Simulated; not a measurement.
Results of a calculation; reference values are marked as such.
All-electron atom: the seaborgium ion Sg+ in [Rn] 5f14 6d3 7s2. Level of theory: Dirac Kohn-Sham, BLYP, spin-unpolarised, spherical densities, point nucleus; open shells are shared between the two j in proportion to 2j + 1 (a radial shooting solver on a logarithmic mesh with Libxc functionals).

Spin-orbit splittings of the eigenvalues, e(l+1/2) - e(l-1/2), with zeta = 2 splitting/(2l+1) and mean radii in bohr:

\begin{tabular}{lrrrrr}
shell & occ. & splitting (eV) & zeta (eV) & <r> j=l-1/2 & <r> j=l+1/2 \\ \hline
2p & 6 & 7998 & 5332 & 0.03519 & 0.04757 \\
3p & 6 & 1910 & 1274 & 0.1092 & 0.1313 \\
3d & 10 & 346.8 & 138.7 & 0.1122 & 0.1184 \\
4p & 6 & 532.0 & 354.6 & 0.2487 & 0.2898 \\
4d & 10 & 90.27 & 36.11 & 0.2821 & 0.2934 \\
4f & 14 & 25.90 & 7.400 & 0.2738 & 0.2791 \\
5p & 6 & 145.2 & 96.77 & 0.5177 & 0.6019 \\
5d & 10 & 20.99 & 8.396 & 0.6470 & 0.6742 \\
5f & 14 & 3.700 & 1.057 & 0.8529 & 0.8769 \\
6p & 6 & 25.28 & 16.86 & 1.181 & 1.440 \\
6d & 3 & 1.587 & 0.6347 & 2.082 & 2.238 \\
\end{tabular}

Cost: the calculation behind this needed 0.31 s of wall time on one thread of Arm Neoverse N1. The host was shared, so the time is rough.
